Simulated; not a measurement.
He II, 1 electrons, occupied as 1s1 (the NIST ground configuration). All-electron calculation, non-relativistic Kohn-Sham, PBEsol, spin-polarised, spherical densities, point nucleus; open shells are filled with parallel spins first. Program: a radial shooting solver on a logarithmic mesh with Libxc functionals.

Normalised radial functions P(r) = r R(r), r in bohr:

```
   r/bohr * 1s up (the largest magnitude, 1.03, reaches the edge; | marks zero)
  0.03951 |          *
    0.046 |            *
  0.05355 |             *
  0.06234 |                *
  0.07258 |                  *
  0.08449 |                    *
  0.09836 |                       *
   0.1145 |                          *
   0.1333 |                              *
   0.1552 |                                 *
   0.1807 |                                     *
   0.2103 |                                        *
   0.2448 |                                            *
    0.285 |                                               *
   0.3318 |                                                  *
   0.3863 |                                                    *
   0.4497 |                                                      *
   0.5236 |                                                      *
   0.6095 |                                                     *
   0.7096 |                                                  *
    0.826 |                                               *
   0.9616 |                                         *
    1.119 |                                   *
    1.303 |                            *
    1.517 |                      *
    1.766 |               *
    2.056 |          *
    2.394 |      *
    2.787 |   *
```

1s up: eigenvalue -41.514 eV, 0 radial nodes, <r> = 0.764 bohr, 90 % of the charge inside 1.37 bohr.

The run behind this took 0.03 s of wall time on one thread (processor not recorded).
